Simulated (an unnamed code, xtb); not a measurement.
# C5H7ClF2O: which of two isomers lies lower

We compare a, `C/C=C(\Cl)COC(F)F`, a singlet, with b, `C/C(Cl)=C\COC(F)F`, a singlet. Both are isolated molecules in the gas phase, relaxed with PBE-D3(BJ)/def2-SVP, each in the lowest conformer that the search found.

a (Å):

```xyz
16

C    -1.2508    2.2992    3.4811
C    -0.8513    2.2709    2.0435
C    -1.6344    1.9882    0.9808
C    -1.1658    2.0105   -0.4494
C    -0.7290   -0.3094   -0.5376
Cl   -3.3206    1.5342    1.1664
F     0.6370   -0.1485   -0.5051
F    -1.0065   -1.3843   -1.2999
O    -1.3290    0.7655   -1.1350
H    -1.0534    3.2974    3.9269
H    -0.6519    1.5720    4.0703
H    -2.3226    2.0592    3.6101
H     0.2001    2.5085    1.8022
H    -0.1007    2.3284   -0.4696
H    -1.7630    2.7327   -1.0407
H    -1.0690   -0.4913    0.5097
```

b (Å):

```xyz
16

C     1.0506    2.1217    1.1131
C    -0.0689    1.2046    1.4996
C    -0.9973    0.6330    0.6995
C    -1.0962    0.8468   -0.7841
C     0.6194   -0.6470   -1.4316
Cl   -0.1314    0.8768    3.2251
F     0.8204   -1.7373   -2.1956
F     1.4326    0.3641   -1.9114
O    -0.6955   -0.3063   -1.5545
H     2.0007    1.7615    1.5565
H     1.1791    2.1715    0.0161
H     0.8785    3.1439    1.5098
H    -1.7326   -0.0479    1.1566
H    -0.5167    1.7330   -1.1155
H    -2.1523    1.0079   -1.0747
H     0.9425   -0.8527   -0.3829
```

Task: Estimate E(b) − E(a) at the level CCSD(T)/def2-SVP + ΔMP2/def2-TZVPP.

Result: Too close to call at this level: CCSD(T)/def2-SVP + ΔMP2/def2-TZVPP gives E(b) − E(a) = +0.79 kcal/mol.

The same difference at several levels:

| level | geometry | E(b) − E(a) (kcal/mol) | departure from the last row (kcal/mol) | job, with rough time for the two |
| --- | --- | --- | --- | --- |
| GFN2-xTB | GFN2-xTB | −0.82 | −1.61 | optimisation |
| HF/STO-3G | GFN2-xTB | +1.11 | +0.33 | single point, 0.58 s |
| r2SCAN-D4/def2-SVP | GFN2-xTB | +1.13 | +0.34 | single point, 5.7 s |
| PBE-D3(BJ)/def2-SVP | PBE-D3(BJ)/def2-SVP | +0.80 | +0.01 | optimisation, 52 s |
| HF/def2-SVP | PBE-D3(BJ)/def2-SVP | +1.76 | +0.97 | part of the CCSD(T) run |
| MP2/def2-SVP | PBE-D3(BJ)/def2-SVP | +1.06 | +0.27 | part of the CCSD(T) run |
| CCSD(T)/def2-SVP | PBE-D3(BJ)/def2-SVP | +1.11 | +0.32 | single point |
| CCSD(T)/def2-SVP + ΔMP2/def2-TZVPP | PBE-D3(BJ)/def2-SVP | +0.79 |  | single point, 4.1 min |

As drawn, both hold the same kinds of bond in the same numbers.

The largest departure from CCSD(T)/def2-SVP + ΔMP2/def2-TZVPP is that of GFN2-xTB, 1.61 kcal/mol. The last row adds to CCSD(T) the change of the MP2 difference between the two basis sets, here −0.32 kcal/mol.

With thermal terms from frequencies at re-optimised GFN2-xTB minima (ideal gas, soft modes damped towards free rotors, one conformer each, 298.15 K, 1 atm): on the last row, ΔE + ΔZPE = +0.90, ΔH = +0.86, ΔG = +0.87 kcal/mol.

The correlated steps freeze 13 core orbitals. Codes used: unnamed code, xtb 6.7.1; the last row on 4 threads of Arm Neoverse V1 on a shared host.

Wall time of the runs with 16 atoms in the input: unnamed code (10 runs), 0.28 s to 1.7 min each. They ran on 4 threads of Arm Neoverse V1. The machines were shared, so the times are rough. The unnamed code was a development build.
